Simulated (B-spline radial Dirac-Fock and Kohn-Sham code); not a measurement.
Compton profile of Lv

System: atomic livermorium, [Rn] 5f14 6d10 7s2 7p4 (predicted ground configuration).

These are calculated numbers from a B-spline atomic structure program; the model is the impulse approximation on Dirac-Fock densities. pz is in atomic units of momentum; subshell profiles are per electron, for a selection of subshells; open shells are spread over both j values by their weights.

| pz | J total | J 3s1/2 | J 4p1/2 | J 4d3/2 | J 7p3/2 |
| --- | --- | --- | --- | --- | --- |
| 0.4 | 12.43 | 0.0402 | 0.0475 | 0.0409 | 0.607 |
| 0.5 | 11.70 | 0.0401 | 0.0475 | 0.0409 | 0.457 |
| 0.6 | 10.99 | 0.0401 | 0.0475 | 0.0409 | 0.318 |
| 0.8 | 9.854 | 0.0400 | 0.0475 | 0.0409 | 0.129 |
| 1 | 9.089 | 0.0399 | 0.0475 | 0.0409 | 0.0480 |
| 1.2 | 8.518 | 0.0398 | 0.0474 | 0.0409 | 0.0230 |
| 1.4 | 8.002 | 0.0396 | 0.0474 | 0.0409 | 0.0184 |
| 1.6 | 7.484 | 0.0394 | 0.0474 | 0.0409 | 0.0182 |
| 1.8 | 6.966 | 0.0392 | 0.0473 | 0.0409 | 0.0173 |
| 2 | 6.468 | 0.0390 | 0.0473 | 0.0409 | 0.0151 |
| 2.5 | 5.439 | 0.0383 | 0.0470 | 0.0408 | 0.00781 |
| 3 | 4.761 | 0.0375 | 0.0466 | 0.0408 | 0.00325 |
| 4 | 3.933 | 0.0354 | 0.0450 | 0.0405 | 0.00154 |
| 5 | 3.213 | 0.0330 | 0.0422 | 0.0397 | 0.00134 |
| 7 | 2.085 | 0.0274 | 0.0333 | 0.0356 | 0.000334 |
| 10 | 1.363 | 0.0186 | 0.0175 | 0.0237 | 0.000186 |
| 15 | 0.7693 | 0.00791 | 0.00458 | 0.00667 | 3.76e-05 |
| 20 | 0.4568 | 0.00369 | 0.00353 | 0.00217 | 2.34e-05 |
| 30 | 0.1943 | 0.00290 | 0.00177 | 0.00172 | 6.15e-06 |
| 40 | 0.09806 | 0.00204 | 0.000406 | 0.000888 | 1.78e-06 |
| 60 | 0.03403 | 0.000378 | 0.000180 | 0.000141 | 1.28e-06 |
| 100 | 0.008982 | 8.21e-05 | 7.96e-05 | 5.69e-06 | < 1e-6 |

Q: What is the peak value J(0), and which subshell contributes most to it?

A: J(0) = 13.81. The 7p3/2 subshell gives the largest part, 16 %.

Mean momentum ⟨p⟩ by subshell (a.u.): 1s1/2 195, 2s1/2 68.6, 2p1/2 87.4, 2p3/2 54.7, 3s1/2 31.3, 3p1/2 37.2, 3p3/2 27.7, 3d3/2 33.1, 3d5/2 31.1, 4s1/2 16.7, 4p1/2 18.9, 4p3/2 15.2, 4d3/2 17.2, 4d5/2 16.4, 4f5/2 18.4, 4f7/2 18.0, 5s1/2 9.10, 5p1/2 9.91, 5p3/2 8.13, 5d3/2 8.64, 5d5/2 8.23, 5f5/2 8.12, 5f7/2 7.92, 6s1/2 4.48, 6p1/2 4.67, 6p3/2 3.59, 6d3/2 3.29, 6d5/2 3.05, 7s1/2 1.63, 7p1/2 1.54, 7p3/2 0.971.
